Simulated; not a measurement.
The gradient vanishes at this geometry of AsH4 (point group C4v).

```xyz
5

As     0.0000     0.0000     0.6172
H      1.3822     0.0000    -0.1543
H      0.0000     1.3822    -0.1543
H     -1.3822     0.0000    -0.1543
H      0.0000    -1.3822    -0.1543
```
Charge 0, spin multiplicity 2.

Question: Minimum or saddle, according to frozen-core MP2/def2-TZVP, unrestricted?

Answer: First-order saddle, 1034i cm⁻¹. Modes (cm⁻¹): 1034i, 481, 481, 902, 1145, 1597, 1798, 1798, 2013. The lowest imaginary mode moves mainly H2, H3, H4, H5. Stepping along it and relaxing lowers the energy by 23.8 kcal/mol: the bonds are kept, in a shape that is four-coordinate with largest angles of 173° and 97° (that point against this one: As–H 1.50/1.64 against 1.58 Å; sorted bond angles differing by up to 51°), and the point group is then C2v (minimum). At the final point <S²> of the reference = 0.79.
